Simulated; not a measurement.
Two structures of C2H8MgS, singlet, reached by relaxing down either side of one saddle point (PBE0-D4/def2-TZVP). Energies are electronic, without zero-point energy. Computed with an electronic-structure code (basis: def2-TZVPP and def2-QZVPP); correlated methods freeze the cores. The outer core shell of Li, Na, Mg and K is correlated. The def2 sets are not built for correlating such inner shells, so the correlated values are less sure here. Extrapolation: Hartree–Fock as exp(−7.88 √X), correlation as X^−2.97. First:

```
atom    x (Å)    y (Å)    z (Å)
 Mg1  -0.3455  -0.0740   0.3655
  C2   0.4114   1.2813   1.7793
  C3  -1.3477  -1.6984  -0.5101
  H4   2.0858   1.1789  -1.3762
  S5   0.8766   0.9461  -1.9118
  H6  -0.0225   1.1463   2.7761
  H7   0.2225   2.3236   1.4943
  H8   1.4980   1.1845   1.8980
  H9  -2.0082  -2.2222   0.1894
 H10  -1.9715  -1.3897  -1.3580
 H11  -0.6478  -2.4494  -0.8976
 H12   1.2490  -0.2270  -2.4485
```

Second:

```xyz
12
angstrom
Mg 0.0701 -0.5812 -1.1803
C 0.5502 1.2514 1.1516
C -1.4524 -1.6239 -0.2301
H 0.3731 1.8553 0.2587
S 1.6662 0.2959 -2.5969
H -0.3045 0.6050 1.3573
H 0.6913 1.9246 1.9966
H 1.4589 0.6571 1.0314
H -1.1050 -2.0872 0.6992
H -2.2906 -0.9686 0.0284
H -1.8517 -2.4248 -0.8598
H 2.1946 1.0963 -1.6557
```

**Question.** Which bonds change from the first to the second?

**Answer.** C₂H₆Mg ([CH3][Mg][CH3]) + H₂S → CH₄MgS ([CH3][Mg][SH]) + CH₄; bonds formed: C2–H4; dative contacts that become bonds: Mg1–S5; bonds broken: Mg1–C2, H4–S5.

**Question.** Give the saddle point's structure and its height above each. (To be estimated.)

**Answer.** Computed: 9.83 kcal/mol above the first and 42.18 kcal/mol above the second (CCSD(T) at an estimated basis limit (MP2 extrapolated from triple and quadruple zeta, plus CCSD(T) − MP2 in triple zeta)).
```json
{"atom": "Mg1", "x (Å)": "-0.2626", "y (Å)": "-0.1568", "z (Å)": "-0.1938"}
{"atom": "C2", "x (Å)": "0.6475", "y (Å)": "1.2100", "z (Å)": "1.2328"}
{"atom": "C3", "x (Å)": "-1.5221", "y (Å)": "-1.8013", "z (Å)": "-0.3837"}
{"atom": "H4", "x (Å)": "1.0017", "y (Å)": "1.3865", "z (Å)": "-0.4570"}
{"atom": "S5", "x (Å)": "1.0898", "y (Å)": "1.2084", "z (Å)": "-1.9434"}
{"atom": "H6", "x (Å)": "-0.2514", "y (Å)": "1.3788", "z (Å)": "1.8439"}
{"atom": "H7", "x (Å)": "1.1409", "y (Å)": "2.1861", "z (Å)": "1.1841"}
{"atom": "H8", "x (Å)": "1.3154", "y (Å)": "0.5667", "z (Å)": "1.8206"}
{"atom": "H9", "x (Å)": "-1.8888", "y (Å)": "-2.1573", "z (Å)": "0.5843"}
{"atom": "H10", "x (Å)": "-2.3995", "y (Å)": "-1.5649", "z (Å)": "-0.9951"}
{"atom": "H11", "x (Å)": "-1.0178", "y (Å)": "-2.6436", "z (Å)": "-0.8684"}
{"atom": "H12", "x (Å)": "2.1468", "y (Å)": "0.3875", "z (Å)": "-1.8240"}
```

No T1 diagnostic of these runs exceeds 0.010.

Labels in which every atom is bracketed show which atoms are joined, not bond orders.

For scale, one of the runs: CCSD(T)/def2-TZVPP, 248 basis functions, launched by `dft run in.yaml --threads 4 --pin off --events-out ev --progress --plain --max-ram 9574MiB`. Time: 110 s of wall clock on 4 CPU threads of a Oxide Virtual Turin-like; the host was shared. Peak host memory: 5.5 GiB.
